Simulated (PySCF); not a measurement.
## Ionisation energy of Th⁶¹⁺ by level of theory

Th⁶¹⁺ [Ar] 3d10 4s1 [4s1/2^1, M_J = 1/2] → Th⁶²⁺ [Ar] 3d10, as a difference of total energies. Computed with PySCF 2.14 in an even-tempered Gaussian basis (16 s from 11 bohr⁻², ratio 2.8; 13 p from 14 bohr⁻², ratio 2.8; 8 d from 25 bohr⁻², ratio 2.8; 4 f from 55 bohr⁻², ratio 3), with the two-component X2C-1e Hamiltonian. Correlated levels: [Ne] frozen; the 72 highest virtual spinors dropped. "Screened" scales the spin-orbit matrix elements by Boettger's factors to mimic the two-electron term; Breit and QED terms are absent.

```csv
method,ionisation energy (eV)
GHF (spin-free),4289.8
GMP2 (spin-free),4291.2
GHF (screened spin-orbit),4288.7
GMP2 (screened spin-orbit),4290.0
```

Breit and QED terms and the two-electron picture change are absent.

For comparison: 4313 ± 4 eV (semi-empirical (NIST evaluation); NIST Atomic Spectra Database, ionization energies).
